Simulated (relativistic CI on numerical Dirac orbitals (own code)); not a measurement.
Line list: Electric-dipole lines, Cf XXVII

Method of calculation: Dirac-Coulomb-Breit CI, separate exchange-only KLI orbitals for each configuration, model QED, unscaled Slater integrals (own radial code, finite nucleus).

Configurations in the expansion (outside the closed core [Kr] 4d10 4f14): 5s2 5p6 5d4, 5s2 5p6 5d3 5f, 5s2 5p5 5d5, 5s2 5p6 5d3 6s, 5s2 5p6 5d3 5g, 5s 5p6 5d5, 5s2 5p5 5d4 5f, 5s2 5p6 5d3 6p, 5s2 5p6 5d2 5f 6s, 5s2 5p5 5d4 5g, 5s 5p6 5d4 5f, 5s2 5p6 5d2 6s 6p, 5s2 5p6 5d3 6d, 5s2 5p5 5d4 6s, 5s2 5p6 5d3 7s, 5s2 5p6 5d3 6f, 5s2 5p6 5d3 7p, 5s2 5p6 5d2 6s2, 5s2 5p6 5d 5f 6s2, 5s2 5p6 5d 5g 6s2, 5s2 5p5 5d2 5f 6s2, 5p6 5d6, 5p5 5d7, 5p5 5d6 5f. Double excitations out of closed p, d and f shells are left out; levels of such configurations are missing from the list, as are those of other unlisted configurations, and high levels can miss mixing partners. These lack a partner that the ground configuration has and come out too high: 5s2 5p5 5d4 5g, 5s2 5p5 5d4 6s.

| λ vac (nm) | Lower | Upper | A (s⁻¹) | E lower (cm⁻¹) | E upper (cm⁻¹) |
| --- | --- | --- | --- | --- | --- |
| 6.6028 | 5s2 5p6 5d4 5D_2 [4] | 5s2 5p6 5d3 5f 3D°_3 [295] | 1.20e+12 | 140581 | 1655090 |
| 6.6143 | 5s2 5p6 5d4 3F_3 [5] | 5s2 5p6 5d3 5f 3G°_4 [298] | 1.13e+12 | 147525 | 1659411 |
| 6.6165 | 5s2 5p6 5d4 3G_4 [14] | 5s2 5p6 5d3 5f 1H°_5 [384] | 1.32e+12 | 277205 | 1788571 |
| 6.6507 | 5s2 5p6 5d4 3H_4 [8] | 5s2 5p6 5d3 5f 3G°_5 [362] | 1.47e+12 | 245761 | 1749368 |
| 6.6602 | 5s2 5p6 5d4 3F_4 [3] | 5s2 5p6 5d3 5f 3G°_5 [286] | 3.76e+12 | 136470 | 1637936 |
| 6.6620 | 5s2 5p6 5d4 1I_6 [11] | 5s2 5p6 5d3 5f 3I°_7 [372] | 4.10e+12 | 265296 | 1766352 |
| 6.6647 | 5s2 5p6 5d4 3H_5 [10] | 5s2 5p6 5d3 5f 3I°_6 [367] | 3.27e+12 | 258023 | 1758470 |
| 6.6946 | 5s2 5p6 5d4 5D_1 [2] | 5s2 5p6 5d3 5f 3D°_1 [255] | 2.57e+12 | 109368 | 1603117 |
| 6.6958 | 5s2 5p6 5d4 5D_3 [9] | 5s2 5p6 5d3 5f 1F°_3 [360] | 1.71e+12 | 248521 | 1742000 |
| 6.6974 | 5s2 5p6 5d4 3P_0 [1] | 5s2 5p6 5d3 5f 3D°_1 [168] | 3.29e+12 | 0 | 1493107 |
| 6.6995 | 5s2 5p6 5d4 5D_1 [2] | 5s2 5p6 5d3 5f 3D°_2 [252] | 1.70e+12 | 109368 | 1602018 |
| 6.6995 | 5s2 5p6 5d4 3F_3 [5] | 5s2 5p6 5d3 5f 3G°_4 [287] | 1.03e+12 | 147525 | 1640173 |
| 6.7005 | 5s2 5p6 5d4 5D_2 [4] | 5s2 5p6 5d3 5f 3F°_2 [283] | 1.97e+12 | 140581 | 1633007 |
| 6.7023 | 5s2 5p6 5d4 3H_4 [8] | 5s2 5p6 5d3 5f 5D°_4 [357] | 1.78e+12 | 245761 | 1737782 |
| 6.7098 | 5s2 5p6 5d4 3G_4 [14] | 5s2 5p6 5d3 5f 3G°_5 [373] | 2.08e+12 | 277205 | 1767569 |
| 6.7196 | 5s2 5p6 5d4 3F_3 [5] | 5s2 5p6 5d3 5f 5F°_3 [284] | 1.20e+12 | 147525 | 1635711 |
| 6.7705 | 5s2 5p6 5d4 3F_4 [3] | 5s2 5p6 5d3 5f 3F°_4 [266] | 2.20e+12 | 136470 | 1613474 |
| 6.7792 | 5s2 5p6 5d4 5D_2 [4] | 5s2 5p6 5d3 5f 3D°_3 [268] | 1.06e+12 | 140581 | 1615682 |
| 6.7957 | 5s2 5p6 5d4 3F_4 [17] | 5s2 5p6 5d3 5f 1H°_5 [384] | 1.79e+12 | 317057 | 1788571 |
| 7.1454 | 5s2 5p6 5d4 1I_6 [11] | 5s2 5p6 5d3 5f 3H°_6 [303] | 1.23e+12 | 265296 | 1664808 |

Terms are leading LS components. Brackets give the number of a level in order of energy, since labels repeat. The list gives strong lines, with weight on those to low levels, without lines whose two gauges differ by over a factor of 2.5, among the lowest 400 of 9729 levels, so that lines to higher ones, which can be the strongest, are missing. Levels whose partners in the same complex of configurations lie outside the list can be far off, and so can their lines. Rates are taken at the computed energies, electric ones in the length gauge.

At this charge energies of transitions that change n are usually good to better than 1 %, and those within a shell (Δn = 0) to a few per cent. Terms inside the open d or f shell come out 10 to 20 % too wide with unscaled integrals.

LS names give the leading component of a level, which can be under half, so a name can repeat, a term be missing and a line seem to break the LS rules.

Time and hardware: the calculation behind this took 16 s of wall time on one thread of Arm Neoverse V1. The host was shared with other jobs.
